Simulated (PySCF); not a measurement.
**[No(H2CO)]2+ at several levels of theory**

Computed with PySCF 2.14.0 (density fitting, no spin-orbit coupling) at the geometry relaxed with PBE0:

```xyz
5
[No(H2CO)]2+ (singlet)
No    0.0000    0.0000   -0.0483
O     0.0000    0.0000    2.1781
C     0.0000    0.0000    3.4091
H     0.9555    0.0000    3.9696
H    -0.9555    0.0000    3.9696
```

```
    level                                                                 basis    state  HOMO (eV)  gap (eV)  charge on No1 (e)  population of f-type functions on No1 (core shells left out)  dipole about the centre of mass (D)  largest force component (eV/Å)
     PBE0  No Stuttgart RSC 1997 with ECP60, O def2-SVP, C def2-SVP, H def2-SVP  singlet     -18.39      5.76               1.74                                                         14.00                                 4.44                            0.01
CAM-B3LYP                                                              the same  singlet     -19.83      7.87               1.73                                                         14.00                                 4.48                            0.06
    TPSSh                                                              the same  singlet     -17.49      4.53               1.73                                                         14.00                                 4.47                            0.68
```

Charges are Mulliken's, which hang on the basis. The relaxation used the grid (50, 194), these runs (75, 302) or, all-electron (x2c bases, spin-free X2C Hamiltonian), (99, 590).

(1) What does PBE0 with No Stuttgart RSC 1997 with ECP60, O def2-TZVP, C def2-TZVP, H def2-TZVP give here?

No other spin state of this charge was computed.

Answers

(1) state singlet, HOMO (eV) -18.40, gap (eV) 5.75, charge on No1 (e) 1.78, population of f-type functions on No1 (core shells left out) 14.00, dipole about the centre of mass (D) 4.42, largest force component (eV/Å) 0.28. Time: 23 s on 2 threads of Arm Neoverse V2, with other jobs on the host, from free ions and atoms.
